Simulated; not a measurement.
Molecular dynamics, step by step

CH₅BF₂S, singlet, PBE0-D4/def2-SVP. Settings (timestep in fs, temperature in K; T counts 24 degrees of freedom):

```yaml
hamiltonian: {xc: pbe0, dispersion: d4}
md: {n_steps: 40, timestep: 1.0, temperature: 300, ensemble: nve, seed: 173, initial_velocities: maxwell_boltzmann}
```

Start, the saddle point found with PBE0-D4 in triple zeta (not stationary at another level):

| atom | x (Å) | y (Å) | z (Å) |
| --- | --- | --- | --- |
| B1 | -0.8003 | 0.1915 | -0.0282 |
| C2 | 0.7744 | 0.0350 | -0.7964 |
| F3 | -1.7190 | -0.3877 | -0.8242 |
| F4 | -0.9706 | 1.4773 | 0.3341 |
| H5 | 0.3340 | -0.5866 | 0.4002 |
| S6 | -0.6382 | -0.9945 | 1.6751 |
| H7 | 1.6230 | 0.5290 | -0.3229 |
| H8 | 1.0628 | -0.9276 | -1.2210 |
| H9 | 0.4331 | 0.6677 | -1.6214 |
| H10 | -0.0994 | -0.0040 | 2.4046 |

| step | time (fs) | potential energy less the start (meV) | kinetic energy (meV) | T (K) |
| --- | --- | --- | --- | --- |
| 0 | 0.00 | 0.0 | 310.2 | 300 |
| 2 | 2.00 | 95.1 | 222.7 | 215 |
| 4 | 4.00 | 121.7 | 195.0 | 189 |
| 6 | 6.00 | 107.8 | 204.4 | 198 |
| 8 | 8.00 | 210.1 | 110.4 | 107 |
| 10 | 10.00 | 127.3 | 184.1 | 178 |
| 12 | 12.00 | 173.7 | 143.0 | 138 |
| 14 | 14.00 | 198.5 | 118.9 | 115 |
| 16 | 16.00 | 140.3 | 172.7 | 167 |
| 18 | 18.00 | 194.7 | 123.6 | 120 |
| 20 | 20.00 | 131.8 | 182.2 | 176 |
| 22 | 22.00 | 107.7 | 207.6 | 201 |
| 24 | 24.00 | 112.0 | 206.1 | 199 |
| 26 | 26.00 | -3.9 | 318.4 | 308 |
| 28 | 28.00 | -75.8 | 392.9 | 380 |
| 30 | 30.00 | -261.0 | 577.5 | 558 |
| 32 | 32.00 | -532.5 | 846.3 | 818 |
| 34 | 34.00 | -747.1 | 1061.8 | 1027 |
| 36 | 36.00 | -931.1 | 1242.0 | 1201 |
| 38 | 38.00 | -936.7 | 1250.9 | 1210 |
| 40 | 40.00 | -974.8 | 1291.3 | 1249 |

Step 2, positions (Å) and forces (eV/Å):

```json
{"atom": "B1", "x": "-0.803", "y": "0.186", "z": "-0.027", "Fx": "0.210", "Fy": "0.407", "Fz": "0.288"}
{"atom": "C2", "x": "0.764", "y": "0.027", "z": "-0.793", "Fx": "0.912", "Fy": "1.753", "Fz": "1.165"}
{"atom": "F3", "x": "-1.712", "y": "-0.379", "z": "-0.820", "Fx": "-0.430", "Fy": "-0.283", "Fz": "-0.374"}
{"atom": "F4", "x": "-0.975", "y": "1.479", "z": "0.332", "Fx": "0.073", "Fy": "-0.153", "Fz": "0.025"}
{"atom": "H5", "x": "0.336", "y": "-0.586", "z": "0.385", "Fx": "-0.040", "Fy": "0.037", "Fz": "0.056"}
{"atom": "S6", "x": "-0.634", "y": "-0.996", "z": "1.671", "Fx": "-0.134", "Fy": "-0.156", "Fz": "-0.153"}
{"atom": "H7", "x": "1.648", "y": "0.557", "z": "-0.257", "Fx": "-1.300", "Fy": "-0.819", "Fz": "-1.037"}
{"atom": "H8", "x": "1.032", "y": "-0.934", "z": "-1.174", "Fx": "0.508", "Fy": "-1.030", "Fz": "-0.409"}
{"atom": "H9", "x": "0.432", "y": "0.626", "z": "-1.663", "Fx": "0.072", "Fy": "0.049", "Fz": "0.242"}
{"atom": "H10", "x": "-0.136", "y": "0.018", "z": "2.391", "Fx": "0.130", "Fy": "0.196", "Fz": "0.198"}
```

Step 4, positions (Å) and forces (eV/Å):

| atom | x | y | z | Fx | Fy | Fz |
| --- | --- | --- | --- | --- | --- | --- |
| B1 | -0.805 | 0.181 | -0.025 | 0.374 | 0.764 | 0.523 |
| C2 | 0.756 | 0.025 | -0.787 | 1.115 | 0.985 | 0.627 |
| F3 | -1.706 | -0.371 | -0.817 | -0.820 | -0.540 | -0.696 |
| F4 | -0.979 | 1.479 | 0.329 | 0.111 | -0.229 | 0.059 |
| H5 | 0.336 | -0.584 | 0.373 | -0.083 | 0.026 | 0.130 |
| S6 | -0.629 | -0.997 | 1.667 | -0.077 | 0.049 | 0.041 |
| H7 | 1.627 | 0.556 | -0.228 | -1.238 | -0.813 | -1.213 |
| H8 | 1.020 | -0.975 | -1.141 | 0.394 | -0.198 | -0.100 |
| H9 | 0.433 | 0.585 | -1.696 | 0.166 | -0.030 | 0.550 |
| H10 | -0.169 | 0.047 | 2.385 | 0.058 | -0.016 | 0.078 |

Step 32, positions (Å) and forces (eV/Å):

| atom | x | y | z | Fx | Fy | Fz |
| --- | --- | --- | --- | --- | --- | --- |
| B1 | -0.757 | 0.224 | -0.133 | 0.850 | 1.397 | -0.703 |
| C2 | 0.753 | -0.009 | -0.760 | -1.297 | 1.540 | -0.031 |
| F3 | -1.753 | -0.348 | -0.846 | 0.019 | 0.063 | 0.325 |
| F4 | -1.010 | 1.502 | 0.356 | 0.096 | -1.254 | -0.371 |
| H5 | 0.528 | -0.816 | 1.024 | 1.137 | -0.405 | 0.053 |
| S6 | -0.602 | -1.009 | 1.671 | -0.796 | -0.121 | 1.384 |
| H7 | 1.552 | 0.706 | -0.451 | -0.423 | -0.416 | -0.001 |
| H8 | 1.123 | -1.010 | -0.865 | 0.358 | -0.991 | 0.291 |
| H9 | 0.476 | 0.227 | -1.787 | 0.278 | 0.410 | -0.741 |
| H10 | -0.304 | -0.012 | 2.554 | -0.221 | -0.222 | -0.207 |

Last step (40):

```
10
angstrom
B -0.6907 0.3095 -0.2745
C 0.7039 0.0402 -0.8194
F -1.7734 -0.3460 -0.8393
F -1.0100 1.4691 0.3636
H 0.7932 -1.2557 1.6052
S -0.6041 -1.0198 1.7053
H 1.4392 0.6573 -0.4002
H 1.0713 -1.0164 -0.6186
H 0.7705 0.2225 -1.9090
H -0.3744 -0.0843 2.6467
```

The run took about 85 s on 4 CPU threads of an Arm Neoverse N1 (shared host).
